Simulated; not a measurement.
Problem. Isoelectronic series with 3 electrons, all held in the configuration [He] 2s1, which need not be the ground one along the series. All-electron calculation, Dirac Kohn-Sham, PBE, spin-unpolarised, spherical densities, finite nucleus; Fermi nuclear charge, rms radius of each element as measured or else 0.836 A^(1/3) + 0.57 fm. Program: a radial shooting solver on a logarithmic mesh with Libxc functionals. Total energies (hartree) and orbital eigenvalues (hartree):

| ion | E (hartree) | 2s1/2 | 1s1/2 |
|---|---|---|---|
| Xe51+ | -3363.12927 | -357.0420 | -1458.866 |
| Ba53+ | -3631.4251 | -386.5539 | -1576.357 |
| Ce55+ | -3911.5910 | -417.4435 | -1699.064 |
| Sm59+ | -4508.5850 | -483.5001 | -1960.567 |
| Gd61+ | -4826.0168 | -518.7479 | -2099.620 |
| Dy63+ | -5156.5022 | -555.5338 | -2244.391 |
| Er65+ | -5500.4059 | -593.9066 | -2395.033 |
| Yb67+ | -5858.0846 | -633.9166 | -2551.698 |
| Hf69+ | -6229.9704 | -675.6215 | -2714.570 |
| W71+ | -6616.5081 | -719.0820 | -2883.836 |
| Os73+ | -7018.1425 | -764.3614 | -3059.685 |
| Pt75+ | -7435.4387 | -811.5345 | -3242.356 |
| Hg77+ | -7868.9029 | -860.6747 | -3432.061 |
| Pb79+ | -8319.1612 | -911.8675 | -3629.067 |
| Po81+ | -8786.8206 | -965.2004 | -3833.628 |
| Rn83+ | -9272.4697 | -1020.763 | -4045.988 |
| Ra85+ | -9777.2342 | -1078.692 | -4266.633 |
| Th87+ | -10301.6628 | -1139.083 | -4495.783 |
| U89+ | -10846.7101 | -1202.069 | -4733.842 |

Estimate the row of Nd57+.

Solution. E (hartree) -4203.8924; 2s1/2 -449.7467; 1s1/2 -1827.098.

Timing: 20 timed runs behind this needed 0.03 to 5.7 s of wall time each (median 0.04 s), on one thread of Arm Neoverse N1. The hosts were shared, so the times are rough.
